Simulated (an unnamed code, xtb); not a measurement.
One start relaxed at several levels (xtb for GFN2-xTB, else the unnamed code in def2-TZVP; the unnamed code runs unrestricted): H9Si4 (intended: SMILES [SiH2][SiH]([SiH3])[SiH3]), bond Si2-Si3 stretched by 0.5 A.

```xyz
13

Si    -2.3721     0.6375     0.6112
Si    -0.4717    -0.2089    -0.3542
Si     1.3994    -1.6340     1.2334
Si     0.5651     1.4078    -1.6671
H     -3.5480    -0.1888     0.9047
H     -2.2449     1.4933     1.7959
H     -1.0357    -1.2120    -1.2963
H      1.8642    -2.9043     0.6676
H      0.8114    -1.9563     2.5393
H      2.5915    -0.8226     1.5004
H      2.0227     1.3988    -1.5184
H      0.3006     1.2306    -3.0957
H      0.1177     2.7589    -1.3208
```
Charge 0, spin multiplicity 2.

Bonds are judged by distance (1.2 times the sum of covalent radii, 1.32 for bridging hydrogen, 1.5 where pieces are held stiffly; atoms across a flat four-ring of two O, N, S or halogen bridges, and doubly bridged s-block atoms, are not joined).

The multiplicity alone is fixed; the levels may sit in different spatial states.

| level | first stationary point | lowering from it (kcal/mol) | final structure | point group | Si–Si bonds (Å) | Si–H bonds (Å) | lowest mode (cm⁻¹) | rough cost (core-s, shared machine) |
|---|---|---|---|---|---|---|---|---|
| GFN2-xTB | minimum | 0.0 | same bonds | C1 | 2.290 to 2.334 | 1.462 to 1.490 | 36 | - |
| PBE | minimum | 0.0 | same bonds | C1 | 2.330 to 2.356 | 1.496 to 1.502 | 77 | 700 |
| B3LYP (VWN5) | minimum | 0.0 | same bonds | C1 | 2.338 to 2.360 | 1.484 to 1.489 | 80 | 1000 |

GFN2-xTB: This xTB method has no spin polarisation; the multiplicity only sets the occupations.
PBE, B3LYP (VWN5): At the end point <S²> = 0.75.
